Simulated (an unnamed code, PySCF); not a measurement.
# One recipe, two programs

Each step was found twice, by two independent programs: unnamed code (Cholesky-factored integrals) and PySCF 2.14 (density fitting with its default auxiliary sets, JK sets also for MP2 and CCSD(T)), each with its own PBE0-D4/def2-TZVP structures. Gas-phase electronic energies, without zero-point energy, by CCSD(T) at an estimated basis limit (MP2 extrapolated from triple and quadruple zeta, plus CCSD(T) − MP2 in triple zeta); def2-TZVPP and QZVPP, frozen cores, on PBE0-D4/def2-TZVP structures. Extrapolation: Hartree–Fock as exp(−7.88 √X), correlation as X^−2.97. Barriers and step energies count from each program's own start structure, in kcal/mol.

| step | barrier, the unnamed code | barrier, PySCF | step energy, the unnamed code | step energy, PySCF |
| --- | --- | --- | --- | --- |
| SiNH₅S ([NH2][SiH2][SH]) → SiNH₃ ([NH][SiH2]) + H₂S | 69.36 | 69.31 | 64.09 | 64.19 |
| ZnHClO ([OH][Zn][Cl]) + H₂ → ZnHCl ([Cl][ZnH]) + H₂O (still joined by a long Zn–O bond) | 25.05 | 24.80 | -7.31 | -7.54 |
| BNH₃F ([NH2][BH][F]) → BNH₂ ([BH][NH]) + HF | 75.01 | 74.75 | 59.14 | 58.87 |
| SiH₄ + CO₂ → CH₄O₂Si ([O][CH][O][SiH3]) | 43.58 | 43.39 | -11.34 | -11.55 |
| ZnHCl ([Cl][ZnH]) + HF → ZnClF + H₂ | 17.09 | 17.06 | -7.82 | -7.62 |

Where do the two programs differ most in the barrier, and how do such differences compare with 1 kcal/mol (0.043 eV)?

For BNH₃F ([NH2][BH][F]) → BNH₂ ([BH][NH]) + HF, by 0.26 kcal/mol. All differences lie under 1 kcal/mol.

No T1 diagnostic of these runs exceeds 0.019.

Labels in which every atom is bracketed show which atoms are joined, not bond orders.

Timing: wall time of CCSD(T)/def2-TZVPP in the unnamed code (9 runs), 8 to 55 s each on 2 threads. Some hosts were shared with other jobs. The unnamed code was a development build.
